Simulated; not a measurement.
System: CH₅O₃Si, charge -1, multiplicity 1. It need not be the lowest isomer of its formula. Whether it binds its extra electron was not tested at this geometry. 
Geometry from a B3LYP-D3(BJ)/def2-TZVP optimisation:
```xyz
10

C      1.2827     0.8207    -1.0325
Si     0.0972     0.0310    -0.0100
O     -0.5237    -1.3585    -0.7634
O     -1.1980     1.0738     0.3356
O      0.4025    -0.5805     1.5349
H      1.6159     1.8297    -0.7931
H      2.0562     0.2281    -1.5192
H     -0.4980    -1.1873    -1.7101
H     -1.2871     1.6559    -0.4256
H     -0.3896    -0.9629     1.9266
```
Charge -1, spin multiplicity 1.

Total electronic energies in hartree. Valence correlation only, unless marked. Spin-orbit coupling is left out. No relativistic terms. CBS(X,Y): correlation extrapolated as X^-3; Hartree-Fock from the larger set. The bracket is a focal-point correction in the basis named.

```
level                                                                             program  energy (Eh)
-------------------------------------------------------------------------  --------------  -----------
HF/cc-pV(T+d)Z                                                                    unnamed   -554.54599
r2SCAN-D3(BJ)/def2-TZVPD                                                  unnamed + dftd3   -556.40944
PBE0/def2-QZVPP                                                                   unnamed   -556.17833
r2SCANh/def2-TZVPD                                                                unnamed   -556.38959
HSE06-D4/def2-TZVPD                                                       unnamed + dftd4   -556.13956
HSE06/def2-TZVPD                                                                  unnamed   -556.13292
CAM-B3LYP/def2-TZVPD                                                              unnamed   -556.48507
B2GP-PLYP-D3(BJ)/def2-TZVPD                                               unnamed + dftd3   -556.18306
B2GP-PLYP-D4/def2-TZVPD                                                   unnamed + dftd4   -556.18171
MP2/6-31G*                                                                        unnamed   -555.12154
MP2/cc-pwCVTZ                                                                     unnamed   -555.60525
SCS-MP2/6-31G                                                                     unnamed   -554.70839
SCS-MP2/cc-pVTZ                                                                   unnamed   -555.55612
CCSD/cc-pwCVTZ                                                                    unnamed   -555.62081
RI-MP2/CBS(aug-cc-pV(T+d)Z,aug-cc-pV(Q+d)Z)+[CCSD(T)-MP2]/aug-cc-pV(T+d)Z         unnamed    -555.8229
```

Totals of different functionals don't rank their quality; only differences between species are comparable.
